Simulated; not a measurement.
C8H24Si9, a nanocrystal cut from zinc blende SiC (hydrogen-capped). Charge 0, multiplicity 1. Geometry PBE-D4/def2-SVP; atoms count from 1.

| atom | x (Å) | y (Å) | z (Å) |
| --- | --- | --- | --- |
| C1 | -0.767 | 2.550 | 2.446 |
| C2 | -1.291 | 1.957 | -1.020 |
| C3 | 2.720 | -1.586 | -0.718 |
| C4 | 0.534 | -0.156 | -2.304 |
| C5 | 0.946 | 0.553 | 0.681 |
| C6 | -2.034 | -0.036 | 1.240 |
| C7 | -0.227 | -2.194 | -0.156 |
| C8 | -2.479 | -0.758 | -1.731 |
| Si9 | 0.963 | 1.885 | 2.040 |
| Si10 | 2.693 | -0.202 | 0.584 |
| Si11 | 0.473 | 1.259 | -1.028 |
| Si12 | -2.111 | 1.228 | 2.654 |
| Si13 | -2.545 | 0.648 | -0.459 |
| Si14 | 2.280 | -0.887 | -2.428 |
| Si15 | 1.507 | -2.963 | -0.228 |
| Si16 | -0.737 | -1.500 | -1.853 |
| Si17 | -0.301 | -0.813 | 1.150 |
| H18 | -0.696 | 3.136 | 3.388 |
| H19 | -1.078 | 3.266 | 1.657 |
| H20 | -1.540 | 2.267 | -2.059 |
| H21 | -1.354 | 2.874 | -0.398 |
| H22 | 3.750 | -2.008 | -0.753 |
| H23 | 0.262 | 0.272 | -3.297 |
| H24 | -2.755 | -0.848 | 1.498 |
| H25 | -0.953 | -2.986 | 0.139 |
| H26 | -2.794 | -0.377 | -2.727 |
| H27 | -3.196 | -1.561 | -1.454 |
| H28 | 1.860 | 3.022 | 1.615 |
| H29 | 1.545 | 1.280 | 3.293 |
| H30 | 3.691 | 0.871 | 0.224 |
| H31 | 3.076 | -0.760 | 1.933 |
| H32 | 1.465 | 2.334 | -1.404 |
| H33 | -3.472 | 1.879 | 2.702 |
| H34 | -1.892 | 0.515 | 3.965 |
| H35 | -3.935 | 1.235 | -0.376 |
| H36 | 3.271 | 0.179 | -2.827 |
| H37 | 2.328 | -1.978 | -3.469 |
| H38 | 1.544 | -4.081 | -1.242 |
| H39 | 1.886 | -3.541 | 1.113 |
| H40 | -0.707 | -2.599 | -2.889 |
| H41 | 0.070 | -1.375 | 2.503 |

Single mean-field runs in def2-TZVP are fitted with def2-universal-jkfit.

Question: Estimate the Mulliken populations of the heavy atoms from the PBE0/def2-TZVP orbitals of the program.

Answer: 
```
atom  charge (e)
  C1       -0.45
  C2       -0.35
  C3       -0.30
  C4       -0.22
  C5        0.04
  C6       -0.19
  C7       -0.18
  C8       -0.35
 Si9        0.10
Si10        0.04
Si11        0.02
Si12        0.16
Si13        0.17
Si14        0.12
Si15        0.12
Si16        0.11
Si17       -0.06
```
Mulliken values depend strongly on the basis.

Question: And the Mayer bond orders between heavy atoms (over 0.3)?

Answer: C1–Si9 1.00 (1.90 Å); C1–Si12 0.99 (1.90 Å); C2–Si11 0.98 (1.90 Å); C2–Si13 0.95 (1.90 Å); C3–Si10 0.98 (1.90 Å); C3–Si14 0.97 (1.90 Å); C3–Si15 0.97 (1.90 Å); C4–Si11 0.95 (1.91 Å); C4–Si14 0.96 (1.90 Å); C4–Si16 0.93 (1.90 Å); C5–Si9 0.90 (1.90 Å); C5–Si10 0.89 (1.91 Å); C5–Si11 0.89 (1.91 Å); C5–Si17 0.88 (1.91 Å); C6–Si12 0.95 (1.90 Å); C6–Si13 0.92 (1.90 Å); C6–Si17 0.95 (1.90 Å); C7–Si15 0.95 (1.90 Å); C7–Si16 0.92 (1.90 Å); C7–Si17 0.96 (1.90 Å); C8–Si13 0.97 (1.90 Å); C8–Si16 0.98 (1.90 Å).
